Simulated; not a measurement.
Reactions of ClGeH₅Sn (`[Cl][SnH2][GeH3]`).

Gas-phase electronic energies from the program, PBE0-D4/def2-TZVP geometries. CCSD(T)/CBS adds triple-zeta CCSD(T) − MP2 to the extrapolated MP2 energy (def2 sets, frozen cores). This one scheme is used for every species. Functionals use def2-TZVPP. Open shells (•) are unrestricted, without spin–orbit coupling. Elements past krypton have def2 core potentials. For Br, Ge, Sn outer-core shells are correlated without core-valence functions, which leaves a few kJ/mol of doubt a bond. Scalar relativity is left out up to krypton. One conformer a species, not always the lowest.

| reaction | PBE-D4 (kJ/mol) | B2PLYP (kJ/mol) | CCSD(T)/CBS(def2) (kJ/mol) |
| --- | --- | --- | --- |
| `[Cl][SnH2][GeH3]` + `OCCBF` → `O[CH2][SnH2][Cl]` + `FB[CH2][GeH3]` | 49 | 46 | 43 |
| `[Cl][SnH2][GeH3]` + HBr → `[Cl][SnH2][Br]` + GeH₄ | -49 | -57 | -56 |
| `[Cl][SnH2][GeH3]` + `C#CC[SiH2]C` → `C#[C][SnH2][Cl]` + `C[SiH2][CH2][GeH3]` | 43 | 26 | 19 |
| `[Cl][SnH2][GeH3]` + H₂S → `[SH][SnH2][Cl]` + GeH₄ | -13 | -16 | -14 |
| `[Cl][SnH2][GeH3]` + `[SiH3][S][GeH3]` → `[GeH3][SnH3]` + `Cl[SiH2][S][GeH3]` | -4 | -1 | -1 |
| `[Cl][SnH2][GeH3]` + H₂ → `[GeH3][SnH3]` + HCl | 73 | 72 | 76 |
| `[Cl][SnH2][GeH3]` + `C[SiH](O)F` → `C[SiH](F)[GeH3]` + `[OH][SnH2][Cl]` | 119 | 133 | 132 |
| `[Cl][SnH2][GeH3]` + H₂O → `[OH][SnH2][Cl]` + GeH₄ | 30 | 19 | 28 |
| `[Cl][SnH2][GeH3]` → `[GeH3]`• + `[Cl][SnH2]`• | 265 | 263 | 293 |
| `[Cl][SnH2][GeH3]` + `[OH][GeH2][F]` → `[F][GeH2][O][GeH3]` + `[Cl][SnH3]` | 31 | 14 | 20 |

Largest T1 diagnostic: 0.015, for `[Cl][SnH2]`•.

Wall times of runs on species here (2 to 14 atoms): PBE-D4/def2-TZVPP single point (26 runs), 0.1 to 6 s each on 2 to 4 threads, plus one NVIDIA H100 GPU for one of the runs; PBE0-D4/def2-TZVP vibrational analysis (20 runs), 0.15 s to 3 min each on 2 to 4 threads. They ran on various AMD EPYC, Arm Neoverse and Intel Xeon processors (where recorded). Some hosts and some GPUs were shared, and the program was a development build.
